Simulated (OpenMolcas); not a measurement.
## How basis sets differ on C2H4AlCl (SMILES C=[CH][AlH][Cl])

C2H4AlCl: 8 atoms, total charge 0, spin state singlet. SMILES: `C=[CH][AlH][Cl]`. The coordinates come from a PBE0-D4/def2-TZVP relaxation. This is one conformer, not always the lowest.

```xyz
8

C    -0.3605    1.3038   -0.3106
C     0.4556    0.4789    0.3503
Al    0.2796   -1.4373    0.2127
Cl   -1.2642   -2.1561   -1.0229
H    -1.1562    0.9303   -0.9510
H    -0.2768    2.3870   -0.2466
H     1.2268    0.9360    0.9708
H     1.1878   -2.4998    0.9416
```

Quantity: the HOMO–LUMO gap, in eV. The values are calculated.

```json
{"level": "HF/ANO-RCC-MB (DKH2)", "kind": "Hartree–Fock", "program": "OpenMolcas", "value (eV)": "12.48", "CPU time": "2.2 s"}
{"level": "HF/ANO-S-MB", "kind": "Hartree–Fock", "program": "OpenMolcas", "value (eV)": "12.16", "CPU time": "2.3 s"}
{"level": "HF/STO-3G", "kind": "Hartree–Fock", "program": "OpenMolcas", "value (eV)": "15.45", "CPU time": "3 s"}
{"level": "HF/3-21G", "kind": "Hartree–Fock", "program": "OpenMolcas", "value (eV)": "11.91", "CPU time": "3.4 s"}
{"level": "HF/def2-SVP", "kind": "Hartree–Fock", "program": "OpenMolcas", "value (eV)": "12.06", "CPU time": "9.4 s"}
```

The values span 11.91 to 15.45 eV. A Hartree–Fock LUMO above zero doesn't converge with the basis: it sinks as sets grow more diffuse. Orbital gaps aren't excitation energies. CPU times are rough (shared hosts, several kinds of processor and program).

Hardware used for the timed runs behind this: one thread of various Intel Xeon processors. The machines were shared with other jobs.
